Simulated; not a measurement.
Mc1.75+, configuration [Rn] 5f14 6d10 7p(up 1.5, down 1.5) 7s(up 0.25, down 0) (fractional occupations, a model configuration). All-electron calculation, scalar-relativistic Kohn-Sham, PBEsol, spin-polarised, spherical densities, point nucleus. Program: a radial shooting solver on a logarithmic mesh with Libxc functionals.

Unscreened Slater integrals over Kohn-Sham orbitals (hartree). They are taken over the spin-up orbitals.

integral      value
F0(7p,7p)   0.32861
F2(7p,7p)   0.18185
F0(7p,7s)   0.37340
G1(7p,7s)   0.18505
F0(7p,6d)   0.39556
F2(7p,6d)   0.14308
G1(7p,6d)  0.061059
G3(7p,6d)  0.050657
F0(7p,6p)   0.40963
F2(7p,6p)   0.10637
G0(7p,6p)  0.016549
G2(7p,6p)  0.023385
F0(7s,7s)   0.46080
F0(7s,6d)   0.51658
G2(7s,6d)   0.17706
F0(7s,6p)   0.55056
G1(7s,6p)  0.073232
F0(6d,6d)   0.62558
F2(6d,6d)   0.33707
F4(6d,6d)   0.22844
F0(6d,6p)   0.70395
F2(6d,6p)   0.35541
G1(6d,6p)   0.40502
G3(6d,6p)   0.25711
F0(6p,6p)   0.83560
F2(6p,6p)   0.45884

Derived for the open shells (J is the average intra-shell exchange parameter used in DFT+U). 7p: J = F2/5 = 0.03637 hartree.

The calculation behind this took 0.43 s on one thread (processor not recorded).
